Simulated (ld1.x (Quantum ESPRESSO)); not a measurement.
## Building the ultrasoft potential for lithium (Li) (PBE, scalar-relativistic).

The input file (ld1.x (Quantum ESPRESSO) 7.5):

```
&input
   title='Li', zed=3., rel=1, dft='PBE', iswitch=3,
   config='[He] 2s0.5 2p0',
   nld=2, rlderiv=5.10, eminld=-2.0, emaxld=5.0, deld=0.02
 /
 &inputp
   pseudotype=3, tm=.true., lloc=-2, rcloc=2.45,
   nlcc=.true.,
   which_augfun='PSQ', rmatch_augfun=2.45,
   file_pseudopw='Li.UPF', file_wfcaegen='ae.wfc', file_wfcncgen='nc.wfc', file_beta='beta', file_chi='chi', file_wfcusgen='us.wfc'
 /
4
2S  1  0   0.50   0.00  2.50  2.95  0.0
2S  1  0   0.00   0.05  2.50  2.95  0.0
2P  2  1   0.00   0.00  3.50  4.70  0.0
2P  2  1   0.00   0.25  3.50  4.70  0.0
 &test
   configts(1)='2s0.5 2p0'
 /
```

Command:

```bash
ld1.x < Li.in > Li.out
```

Output (shortened: banner, matrices, multipoles, cross overlaps and the repeated all-electron block are left out):

```
Program LD1 v.7.5
     --------------------------- All-electron run ----------------------------

     Li
     scalar relativistic calculation

     atomic number is  3.00
     dft =PBE   lsd =0 sic =0 latt =0  beta=0.20 tr2=1.0E-14
     Exchange-correlation= PBE
                           (   1   4   3   4   0   0   0)
     mesh =1017 r(mesh) =  99.62247 a.u. xmin = -7.00 dx = 0.01250
     1 Ry =  13.60569312 eV, c = 137.03599908

     n l     nl                  e(Ry)          e(Ha)          e(eV)
     1 0     1S 1( 2.00)        -4.0982        -2.0491       -55.7587
     2 0     2S 1( 0.50)        -0.3927        -0.1964        -5.3431
     2 1     2P 1( 0.00)        -0.2458        -0.1229        -3.3446

     final scf error:  7.7E-15 reached in  30 iterations

     Etot =     -14.753971 Ry,      -7.376986 Ha,    -200.738002 eV

     Ekin =      14.667884 Ry,       7.333942 Ha,     199.566731 eV
     Encl =     -33.294705 Ry,     -16.647353 Ha,    -452.997544 eV
     Eh   =       7.317676 Ry,       3.658838 Ha,      99.562052 eV
     Exc  =      -3.444826 Ry,      -1.722413 Ha,     -46.869241 eV

     normalization and overlap integrals

     s(1S/1S) =  1.000000  <r> =   0.5811  <r2> =    0.4642  r(max) =   0.3593
     s(2S/2S) =  1.000000  <r> =   3.5378  <r2> =   14.7757  r(max) =   2.8976
     s(2P/2P) =  1.000000  <r> =   4.0654  <r2> =   20.0844  r(max) =   3.2426

     ------------------------ End of All-electron run ------------------------

     --------------------- Generating US pseudopotential ---------------------

      Generating local potential from pseudized AE potential:
      Matching radius rcloc =   2.4500
      Enforcing V''(0)=0 (lloc=-2)

      Local pseudo, rcloc= 2.463 Estimated cut-off energy=     3.35 Ry

      Computing core charge for nlcc:

       r > 1.59 : true rho core
       r < 1.59 : rho core = a sin(br)/r    a=   0.18  b=   1.71

      Integrated core pseudo-charge :   0.21
      Wfc-us  2S rcutus= 2.934  Estimated cut-off energy=     5.17 Ry
      Wfc-us  2S rcutus= 2.934  Estimated cut-off energy=     6.14 Ry
      Wfc-us  2P rcutus= 4.718  Estimated cut-off energy=     3.53 Ry
      Wfc-us  2P rcutus= 4.718  Estimated cut-off energy=     7.12 Ry

     Q pseudized with Bessel functions
     Expected ecutrho=      40.9077 due to l1=  1   l2=  1

     ------------------- End of pseudopotential generation -------------------

     Computing logarithmic derivative in   5.11745
     Computing logarithmic derivative in   5.11745
     Computing the partial wave expansion
     R is outside the sphere for l=    0 j= 0.00
     R is outside the sphere for l=    0 j= 0.00
     R is outside the sphere for l=    1 j= 0.00
     R is outside the sphere for l=    1 j= 0.00

     ---------------------- Testing the pseudopotential ----------------------

     Li
     scalar relativistic calculation

     atomic number is  3.00   valence charge is  1.00
     dft =PBE   lsd =0 sic =0 latt =0  beta=0.20 tr2=1.0E-14
     mesh =1017 r(mesh) =  99.62247 xmin = -7.00 dx = 0.01250

     n l     nl             e AE (Ry)        e PS (Ry)    De AE-PS (Ry)
     1 0     2S   1( 0.50)       -0.39271       -0.39271        0.00000
     2 1     2P   1( 0.00)       -0.24582       -0.24582        0.00000

     eps = 4.0E-15  iter =  1

     Etot =     -14.753971 Ry,      -7.376986 Ha,    -200.738002 eV
     Etotps =    -0.324394 Ry,      -0.162197 Ha,      -4.413604 eV

     Ekin =       0.086455 Ry,       0.043227 Ha,       1.176276 eV
     Encl =      -0.311069 Ry,      -0.155534 Ha,      -4.232306 eV
     Ehrt =       0.063828 Ry,       0.031914 Ha,       0.868428 eV
     Ecxc =      -0.193925 Ry,      -0.096962 Ha,      -2.638479 eV
     (Ecc =      -0.086283 Ry,      -0.043142 Ha,      -1.173945 eV)
     Epseu=       0.030316 Ry,       0.015158 Ha,       0.412476 eV

     ---------------------- End of pseudopotential test ----------------------
```

Generation and configuration tests took about 0.51 s on one core of a shared server CPU.

Transferability test of the new file with ld1.x, input:

```
&input
   title='Li', zed=3., rel=1, dft='PBE', iswitch=2,
   config='[He] 2s0.5 2p0'
 /
 &test
   file_pseudo='Li.UPF', nconf=3,
   configts(1)='2s0.5 2p0',
   configts(2)='2s1 2p0',
   configts(3)='2s0 2p1'
 /
```

```bash
ld1.x < Li.test.in > Li.test.out
```

Pseudopotential blocks of its output, shortened (energy terms left out):

```
     ---------------------- Testing the pseudopotential ----------------------

     n l     nl             e AE (Ry)        e PS (Ry)    De AE-PS (Ry)
     1 0     2S   1( 0.50)       -0.39271       -0.39271        0.00000
     2 1     2P   1( 0.00)       -0.24582       -0.24582        0.00000

     eps = 4.1E-15  iter =  1

     Etot =     -14.753971 Ry,      -7.376986 Ha,    -200.738002 eV
     Etotps =    -0.324394 Ry,      -0.162197 Ha,      -4.413604 eV

     ---------------------- End of pseudopotential test ----------------------
```

The test run then stopped with an error in chargeps: “negative rho”.
